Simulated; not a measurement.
Reactions of ClH₂NO₂W (`[NH2][W](=[O])(=[O])[Cl]`).

Calculated with an electronic-structure code (gas phase, PBE0-D4/def2-TZVP geometries, no zero-point term in ΔE). CCSD(T)/CBS adds triple-zeta CCSD(T) − MP2 to the extrapolated MP2 energy (def2 sets, frozen cores). This one scheme is used for every species. Functionals use def2-TZVPP. def2 core potentials past Kr. For As, Ga, In, Se, Sn, Ti, W outer-core shells are correlated without core-valence functions, which leaves a few kJ/mol of doubt a bond. Scalar relativity is left out up to krypton. One conformer a species, not always the lowest.

```
                                                                                                       reaction  ωB97X-V (kcal/mol)  PBE0-D4 (kcal/mol)  r2SCAN-D4 (kcal/mol)  CCSD(T)/CBS(def2) (kcal/mol)
                  `[NH2][W](=[O])(=[O])[Cl]` + `N=C(N)[SiH2]N` → `[NH2][W]([NH2])(=[O])=[O]` + `N=C(N)[SiH2]Cl`                 3.0                 3.5                   4.3                           3.9
      `[NH2][W](=[O])(=[O])[Cl]` + `[NH2][In]([NH2])[Cl]` → `[O]=[W](=[O])([Cl])[Cl]` + `[NH2][In]([NH2])[NH2]`                21.1                20.7                  20.2                          18.8
                          `[NH2][W](=[O])(=[O])[Cl]` + `C[SiH](F)F` → `[CH3][W](=[O])(=[O])[Cl]` + `N[SiH](F)F`                 6.3                 6.4                   6.4                           4.8
                        `[NH2][W](=[O])(=[O])[Cl]` + `C[Si](C)(F)F` → `[O]=[W](=[O])([F])[Cl]` + `C[Si](C)(N)F`                11.9                12.5                  12.0                          14.5
  `[NH2][W](=[O])(=[O])[Cl]` + `[F][Ti]([F])([F])[SeH]` → `[NH2][W](=[O])(=[O])[F]` + `[F][Ti]([F])([Cl])[SeH]`                 5.0                 4.8                   4.2                           4.4
                                 `[NH2][W](=[O])(=[O])[Cl]` + `O[AsH2]` → `[O]=[W](=[O])([OH])[Cl]` + `N[AsH2]`                -3.1                -2.8                  -3.1                          -2.3
      `[NH2][W](=[O])(=[O])[Cl]` + `[CH3][Ga]([Cl])[C]#N` → `[CH3][W]([NH2])(=[O])=[O]` + `N#[C][Ga]([Cl])[Cl]`                 7.0                 7.7                   8.5                           7.7
`[NH2][W](=[O])(=[O])[Cl]` + `[OH][Sn]([OH])([OH])[F]` → `[NH2][W](=[O])(=[O])[OH]` + `[OH][Sn]([OH])([F])[Cl]`                -7.9                -7.4                  -7.1                          -5.8
```

Largest T1 diagnostic: 0.024, for `[F][Ti]([F])([Cl])[SeH]`.

Wall-clock times of runs on species here (5 to 13 atoms): PBE0-D4/def2-TZVPP single point (25 runs), 1.1 to 5.5 s each on 2 to 4 threads; r2SCAN-D4/def2-TZVPP single point (25 runs), 1.8 to 9.5 s each on 2 to 4 threads; wB97X-V/def2-TZVPP single point (25 runs), 3 to 15 s each on 2 to 4 threads; PBE0-D4/def2-TZVP relaxation (25 runs), 8 s to 1.9 min each on 2 to 4 threads; PBE0-D4/def2-TZVP vibrational analysis (23 runs), 28 s to 3.2 min each on 2 to 4 threads; CCSD(T)/def2-TZVPP single point (25 runs), 2.5 s to 6.7 min each on 2 to 4 threads, plus one NVIDIA H100 GPU for 2 of the runs. They ran on various AMD EPYC, Arm Neoverse and Intel Xeon processors (where recorded). Some hosts and some GPUs were shared, so the times are rough. The program was a development build.
